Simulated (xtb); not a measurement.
xtb input:

```bash
xtb mol.xyz --gfn 2 --sp --chrg 1 --uhf 0
```
mol.xyz:
```
15

Br     0.30417288     0.16737293     2.11583034
H      0.46304075     1.50685313     2.58748325
O     -0.28784014     0.27380001    -2.22086774
H     -0.42992851    -0.50429061    -2.85514524
H      0.62482548     0.25264299    -1.76745195
O      1.95191515     0.17939418    -1.00461217
H      2.78134226     0.55917397    -1.31746590
H      1.94293253     0.23083930    -0.03841493
O     -2.10714909     0.46325091    -0.44353347
H     -1.83070850     0.49473595     0.48321012
H     -2.93029201     0.95859752    -0.52795479
O     -0.65195406    -1.62590618    -3.89392613
H     -0.69695696    -2.57601724    -3.73882174
H     -0.77187470    -1.47384019    -4.83841130
H     -1.03820608     0.36894140    -1.53757345
```

What final total energy does it print?

-25.01366 Eh (GFN2-xTB).

It need not be the lowest isomer of its formula.
